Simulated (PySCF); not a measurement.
These 2 structures share the formula C4H8GeO. The calculation used PBE0-D3(BJ)/def2-SVP geometry optimisation, gas phase (PySCF). One conformer each; no zero-point energy, no entropy. No frequencies were run at this level. Point groups hold within 0.08 Å.

**Question.** Rank from lowest to highest electronic energy at this level (kcal/mol).
A. `[CH2:1]=[CH:2][C:3](=[CH2:4])[O:5][GeH3:6]` with C1–C2–C3–C4 180°, C2–C3–O5–Ge6 -179°
B. `[CH2:1]=[CH:2]/[CH:3]=[CH:4]\[O:5][GeH3:6]` with C1–C2–C3–C4 180°, C3–C4–O5–Ge6 9°

**Answer.** A (0.0), B (3.5).

| SMILES | E (Eh) | E rel (kcal/mol) | dipole (D) | point group | A, B, C (MHz) |
| --- | --- | --- | --- | --- | --- |
| C=CC(=C)[O][GeH3] | -2308.47107 | 0.0 | 1.27 | Cs | 5365, 1187, 984.1 |
| C=C/C=C\[O][GeH3] | -2308.46557 | 3.5 | 1.33 | near Cs | 4299, 1210, 956.5 |

**Question.** How do the relative energies change in single points at PBE0/pcSseg-1 (no added dispersion term) on the same geometries?

**Answer.** 
```tsv
SMILES	PBE0-D3(BJ)/def2-SVP (kcal/mol)	PBE0/pcSseg-1 (kcal/mol)	shift
C=CC(=C)[O][GeH3]	0.0	0.0	0.0
C=C/C=C\[O][GeH3]	3.5	3.8	+0.3
```

Each column counts from its own lowest isomer. The order is unchanged; the largest shift is 0.3 kcal/mol.

**Question.** As an exercise, what shares would exp(−E/RT) give at 2000 K from these electronic energies alone (no entropy, no degeneracies)?

**Answer.** RT = 3.974 kcal/mol: C=CC(=C)[O][GeH3] 70.4 %, C=C/C=C\[O][GeH3] 29.6 %.

Wall times with 14 atoms in the input: PBE0/pcSseg-1 NMR shielding (2 runs), 16 to 30 s each; PBE0-D3(BJ)/def2-SVP geometry optimisation (2 runs), 60 s to 2.3 min each. They ran on one thread (processor not recorded). This isn't a like-for-like benchmark.
